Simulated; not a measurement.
Compare A (`C=C[NH][GeH2][F]`) with its isomer B (`C=N[CH](F)[GeH3]`).

Isolated molecules relaxed with PBE0-D4/def2-TZVP; ΔE leaves out vibrations. CCSD(T)/CBS is the MP2 limit (def2-TZVPP, def2-QZVPP) plus CCSD(T) − MP2 in def2-TZVPP, frozen cores. Functionals use def2-TZVPP. B3LYP here is the variant with VWN-RPA as its local correlation; programs differ in this. For Ge outer-core shells are correlated without core-valence functions, which leaves a few kJ/mol of doubt a bond. Scalar relativity is left out up to krypton. One conformer a species, not always the lowest.

(1) Which is lower in electronic energy at CCSD(T)/CBS, and by how much? (An estimate is asked.)

(2) Give E(B) − E(A) in kJ/mol with B2PLYP, r2SCAN-D4, B3LYP, PBE-D4, HF/def2-TZVPP, CCSD/def2-TZVPP, ωB97M-V. (An estimate is asked.)

Largest T1 diagnostic: 0.012.

Answers

(1) The program gave: A, by 212.2 kJ/mol.

(2) Computed: B2PLYP 214.1, r2SCAN-D4 208.3, B3LYP 207.5, PBE-D4 195.2, HF/def2-TZVPP 222.6, CCSD/def2-TZVPP 210.4, ωB97M-V 206.9. None reverses the order clearly.

From PBE to PBE0 (25 % exact exchange), in def2-TZVPP and without D4, E(B) − E(A) moves by +8.8 kJ/mol.

Wall-clock times of runs on species here (11 atoms): PBE-D4/def2-TZVPP single point (2 runs), 1.4 to 2.8 s each; CCSD(T)/def2-TZVPP single point (2 runs), 64 s to 5.2 min each. They ran on 4 threads of Arm Neoverse V1 or Intel Xeon 6975P-C. The hosts were shared, so the times are rough. The program was a development build.
